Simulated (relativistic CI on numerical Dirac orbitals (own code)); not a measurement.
One change at a time: Cf LXXVI

Base calculation: Dirac-Coulomb-Breit CI, orbitals from a KLI potential per configuration, QED by a radiative potential, unscaled Slater integrals.

CI space (outside the closed core [Ne]): 3s2.3p6.3d5, 3s2.3p5.3d6, 3s2.3p4.3d7, 3s.3p6.3d6, 3p6.3d7, 3s.3p5.3d7, 3s2.3p6.3d4.4s, 3s2.3p6.3d4.4p, 3s2.3p4.3d6.4s, 3s2.3p6.3d4.4d, 3s2.3p5.3d5.4s, 3s2.3p4.3d6.4p, 3s2.3p6.3d4.4f, 3s2.3p5.3d5.4p, 3s.3p5.3d6.4s, 3s2.3p6.3d3.4s2, 3s.3p5.3d6.4p, 3s2.3p6.3d3.4s.4p, 3s.3p6.3d5.4s, 3s2.3p5.3d4.4s2. Levels of other configurations are missing.

Variants: (1) P86 correlation estimate; (2) configuration mixing switched off. Shifts of the energy above 3s2.3p6.3d5 2D_5/2, in eV, for the lowest level and the first level of each name with at least 55 % of one term (blank where a level changes its place among those of its configuration and J or its character, or is not in the variant):

```tsv
Level	Base	Δ(1)	Δ(2)
3s2.3p6.3d5 2D_5/2	0.000	0.000	0.000
3s2.3p6.3d5 2D_3/2	317.085	0.000	+0.711
3s2.3p6.3d5 4G_9/2	527.644	-0.001	-2.133
3s2.3p6.3d5 2I_13/2	529.783	-0.001	-2.949
3s2.3p6.3d5 4D_1/2	537.954	-0.001	-1.156
3s2.3p6.3d5 2G_7/2	549.600	-0.001	-1.343
3s2.3p6.3d5 4F_5/2	554.569	0.000	-0.687
3s2.3p6.3d5 2P_3/2	599.669	0.000	+0.224
3s2.3p5.3d6 4H°_13/2	976.420	+0.432	-3.585
3s2.3p5.3d6 4I°_15/2	986.676	+0.432	-3.805
```

At this charge energies of transitions that change n are usually good to better than 1 %, and those within a shell (Δn = 0) to a few per cent.

Ionisation energy from the two ground configurations alone: base 9663.09 eV; P86 correlation estimate 9665.27 eV. The NIST ASD value (theoretical) is 9660 eV.

LS names give the leading component of a level, which can be under half, so a name can repeat, a term be missing and a line seem to break the LS rules.

Run times: 3 timed runs behind this took 14 to 15 s of wall time each, on one thread (processor not recorded).
